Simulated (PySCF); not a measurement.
Gas-phase reaction: SnCl₂ + 4 HOCl → SnH₂Cl₂ + 2 HO₂ + 4 Cl

Energies from PySCF, thermal terms from the rigid-rotor harmonic-oscillator model, ideal gas at 1 bar. † marks an energy on the PBE0/def2-TZVP geometry and frequencies; other levels use their own. MP2 and CCSD(T) freeze the core. Open shells (unrestricted): HO₂ (multiplicity 2), Cl (multiplicity 2); the rest are closed-shell singlets. Spin-orbit splitting is ignored; it lowers the true energy and changes the entropy of Cl. Sn: scalar-relativistic def2 core potential, no spin-orbit coupling. SnH₂Cl₂: computed as isolated molecules; such fragments, hydroxides, amides, oligomers or adducts are transient or little studied in the gas. MP2 isn't extrapolated to the basis-set limit. CCSD(T) isn't extrapolated to the basis-set limit.

| level | ΔH°(298 K), kJ |
|---|---|
| CCSD(T)/def2-TZVPP† | ? |
| M06-2X/def2-TZVP† | ? |
| MP2/def2-TZVPP† | 904 |
| PBE/def2-SVP | ? |
| PBE0/def2-QZVP† | 819 |
| PBE0/def2-TZVP | ? |
| LDA/def2-TZVP† | 1054 |
| ωB97X-V/def2-TZVP† | 786 |

**Question.** What belongs in the gaps?

**Answer.** 
- CCSD(T)/def2-TZVPP†, ΔH°(298 K), kJ: 787
- M06-2X/def2-TZVP†, ΔH°(298 K), kJ: 842
- PBE/def2-SVP, ΔH°(298 K), kJ: 794
- PBE0/def2-TZVP, ΔH°(298 K), kJ: 803
